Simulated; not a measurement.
Values are calculated unless marked as measured or tabulated.
Q: The curium ion Cm3+, [Rn] 5f7. Code: a radial shooting solver on a logarithmic mesh with Libxc functionals. Model: non-relativistic Kohn-Sham, exchange-only LDA, spin-polarised, spherical densities, point nucleus. Every spin shell is full or empty, so the densities are truly spherical. Functionals are evaluated on that one density, not self-consistently. Rank these exchange functionals by their error against the exact value of the orbitals, and give that value: LDA, B88, PBE, revPBE, RPBE, PW86, OPTX, WC, AM05, B86b, G96, EV93, TPSS, r2SCAN, TASK.

A: Exact: -461.748 hartree. From best to worst, with 100 (|E| - |E exact|)/|E exact| (equal figures are ties): B86b -0.02, B88 +0.05, r2SCAN -0.23, RPBE -0.24, revPBE -0.26, PBE -0.34, PW86 -0.46, G96 +0.47, TPSS -0.48, EV93 -0.56, WC -0.58, TASK -1.69, OPTX +2.10, AM05 -3.34, LDA -3.51.

Run time: the calculation behind this took 0.45 s of wall time on one thread (processor not recorded).
